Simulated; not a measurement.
Consider the ligand exchange at a B–O bond: `BOC(=C)[SiH3]` + `CB[SiH2]S` → `BS[SiH2]BC` + `C=C(O)[SiH3]`.

Isolated molecules relaxed with PBE0-D4/def2-TZVP; ΔE leaves out vibrations. CCSD(T)/CBS is the MP2 limit (def2-TZVPP, def2-QZVPP) plus CCSD(T) − MP2 in def2-TZVPP, frozen cores. DFT in def2-TZVPP. B3LYP here is the variant with VWN-RPA as its local correlation; programs differ in this. Each species was taken in one conformer, which may not be the lowest.

`BOC(=C)[SiH3]`:

```xyz
12

B     1.607    1.256    0.414
O     0.954    0.803   -0.673
C    -0.123   -0.059   -0.612
C    -0.675   -0.424   -1.764
Si   -0.785   -0.695    1.034
H     2.523    1.997    0.222
H     1.264    0.916    1.513
H    -0.292   -0.056   -2.710
H    -1.521   -1.097   -1.777
H    -1.269    0.413    1.897
H     0.240   -1.472    1.776
H    -1.922   -1.583    0.681
```

`CB[SiH2]S`:

Z-matrix (Å, degrees):
```
C
B 1 1.547
H 1 1.092 2 114.7
H 1 1.106 2 102.9 3 -113.9
H 1 1.091 2 116.2 3 130.8
Si 2 2.016 1 124.3 3 -153.4
H 2 1.201 1 119.2 3 30.3
S 6 2.149 2 108.6 1 1.6
H 6 1.492 2 110.1 1 122.4
H 6 1.492 2 111.0 1 -119.7
H 8 1.343 6 95.9 2 179.7
```

`BS[SiH2]BC`:

Cartesian coordinates in Å:
```
B -0.014 2.405 -0.116
S -0.824 1.757 1.321
Si -1.451 -0.202 0.598
B 0.315 -1.158 0.576
C 1.182 -1.352 -0.694
H 0.461 3.495 -0.017
H 0.047 1.785 -1.135
H -2.433 -0.699 1.599
H -2.144 -0.021 -0.705
H 0.718 -1.560 1.632
H 2.259 -1.339 -0.512
H 0.949 -2.389 -0.997
H 0.935 -0.721 -1.548
```

`C=C(O)[SiH3]`:

Z-matrix (Å, degrees):
```
Si
C 1 1.875
H 1 1.489 2 109.7
H 1 1.489 2 109.7 3 -117.4
H 1 1.482 2 109.4 3 121.3
O 2 1.368 1 119.8 3 58.7
C 2 1.332 1 121.2 3 -121.3
H 6 0.960 2 110.6 1 -0.0
H 7 1.085 2 121.4 1 180.0
H 7 1.081 2 120.3 1 -0.0
```

```
   level  ΔE (kJ/mol)
B3LYP-D4         50.9
   B3LYP         51.7
```

Problem. What does CCSD(T)/CBS give? (Best estimate.)

Solution. Computed: +49.0 kJ/mol. The listed levels differ from it by 1.9, 2.7 kJ/mol.

Largest T1 diagnostic among the species: 0.014.

From PBE to PBE0 (25 % exact exchange), in def2-TZVPP and without D4, ΔE moves by +4.8 kJ/mol. In def2-TZVPP, CCSD(T) changes the Hartree–Fock value by −13.4 kJ/mol (the triples alone add −3.3 kJ/mol) and MP2 changes it by −16.9 kJ/mol.

CCSD(T)/CBS has its own doubt, a few kJ/mol and more with outer-core shells, so smaller differences from it don't rank the levels.

Wall times of runs on species here (10 to 13 atoms): PBE0-D4/def2-TZVPP single point (4 runs), 2.8 to 6.5 s each on 2 to 4 threads; B3LYP-D4/def2-TZVPP single point (4 runs), 4.5 to 11 s each on 2 to 4 threads; MP2/def2-QZVPP single point (4 runs), 20 to 50 s each on 2 to 4 threads; PBE0-D4/def2-TZVP relaxation (4 runs), 23 s to 2 min each on 2 to 4 threads; PBE0-D4/def2-TZVP vibrational analysis (2 runs), 2.1 to 2.7 min each on 2 threads; CCSD(T)/def2-TZVPP single point (4 runs), 84 s to 6 min each on 2 to 4 threads. They ran on various AMD EPYC and Arm Neoverse processors. The hosts were shared, so the times are rough. The program was a development build.
